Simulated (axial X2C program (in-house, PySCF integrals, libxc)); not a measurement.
Spin–orbit effects along a row: molecules with H (ions), PBE0

Calculated with an in-house relativistic program for diatomic molecules, spin-free (one-electron X2C) or two-component (2c: spin–orbit coupling with atomic mean-field Coulomb and Gaunt terms, which also bring small scalar terms), in Dyall basis sets with cores contracted in-house; open shells are unrestricted.

Basis sets: At dyall-cv3z, Au dyall-cv3z, Ba dyall-cv3z, Cs dyall-cv3z, H dyall-v3z, Hf dyall-cv3z, Hg dyall-cv3z, Ir dyall-v3z, Os dyall-cv3z, Pb dyall-cv3z, Re dyall-cv3z, Ta dyall-cv3z, W dyall-cv3z.

```csv
molecule,spin-free state,Re (Å),ωe (cm⁻¹),De (eV),2c state,Re 2c (Å),ωe 2c (cm⁻¹),De 2c (eV)
CsH⁺,"M_S = 1/2, Λ = 0",3.506,163.9,0.03,Ω = 1/2,3.505,164.1,0.03
BaH⁺,"M_S = 0, Λ = 0",2.121,1372.0,2.54,Ω = 0,2.120,1373.0,2.55
HfH⁺,"M_S = 1, Λ = 2",1.778,1867.8,2.75,Ω = 1,1.777,1865.2,n/a
TaH⁺,"M_S = 3/2, Λ = 0",1.737,1965.7,2.65,Ω = 3/2,1.718,1971.3,n/a
WH⁺,"M_S = 2, Λ = 1",1.685,2038.4,2.55,Ω = 1,1.687,2028.8,n/a
ReH⁺,"M_S = 5/2, Λ = 0",1.640,2093.4,2.48,Ω = 5/2,1.642,2083.9,2.47
OsH⁺,"M_S = 2, Λ = 1",1.588,2233.8,2.88,Ω = 3,1.591,2220.7,2.83
IrH⁺,"M_S = 3/2, Λ = 0",1.542,2354.6,3.39,Ω = 9/2,1.569,2263.2,3.17
AuH⁺,"M_S = 1/2, Λ = 0",1.533,2232.1,2.17,Ω = 1/2,1.535,2235.7,2.26
HgH⁺,"M_S = 0, Λ = 0",1.599,2038.1,2.62,Ω = 0,1.597,2046.4,2.65
PbH⁺,"M_S = 0, Λ = 0",1.824,1739.4,2.53,Ω = 0,1.811,1707.1,1.74
HAt⁺,"M_S = 1/2, Λ = 1",1.717,2100.8,2.96,Ω = 3/2,1.745,1969.4,n/a
```

Q: Work out the shifts from the spin-free to the two-component result.

A: 

```
molecule  2c state      ΔRe (Å)   Δωe (cm⁻¹)  ΔDe (eV)
    CsH⁺   Ω = 1/2       -0.001          0.2      0.00
    BaH⁺     Ω = 0       -0.001          1.0      0.01
    HfH⁺     Ω = 1       -0.001         -2.6       n/a
    TaH⁺   Ω = 3/2  other state  other state       n/a
     WH⁺     Ω = 1        0.002         -9.6       n/a
    ReH⁺   Ω = 5/2        0.002         -9.5     -0.01
    OsH⁺     Ω = 3        0.003        -13.1     -0.05
    IrH⁺   Ω = 9/2  other state  other state       n/a
    AuH⁺   Ω = 1/2        0.002          3.6      0.09
    HgH⁺     Ω = 0       -0.002          8.3      0.03
    PbH⁺     Ω = 0       -0.013        -32.3     -0.79
    HAt⁺   Ω = 3/2        0.028       -131.4       n/a
```

Shifts of one unit in the last digit are rounding.

Fragments in 2c: Cs+ + H, Ba+ + H, Hf+ + H, Ta+ + H, W+ + H, Re+ + H, Os+ + H, Ir+ + H, Au+ + H, Hg+ + H, Pb+ + H, At+ + H. Each entry is the lowest single determinant of a limited PBE0 search at one distance. De goes to single-determinant-based atoms at the same level (for ions the charge split of lowest energy) and is withheld (n/a) where an atom does not fit its ground term or J level. Main or longest-lived isotopes. One determinant is a doubtful description, or other states lie close, for HfH⁺, TaH⁺, WH⁺, ReH⁺, OsH⁺, IrH⁺; these need not be ground states, and all values refer to the states named. Some open-shell Ω = 0 determinants are out of reach, so the Ω given for WH⁺, OsH⁺ need not be the lowest component. With several unpaired electrons the Ω given is that of one determinant, not necessarily of the lowest component. The functionals have no current term, which raises determinants with orbital currents. The lowest determinant changes configuration between the Hamiltonians for TaH⁺, IrH⁺, so two states are compared there.

Cost: 24 timed runs behind this (inputs of 2 atoms) needed 2.2 to 16 s of wall time each (median 5 s), on one thread of various Arm Neoverse and Intel Xeon processors (where recorded). Some hosts were shared with other jobs.
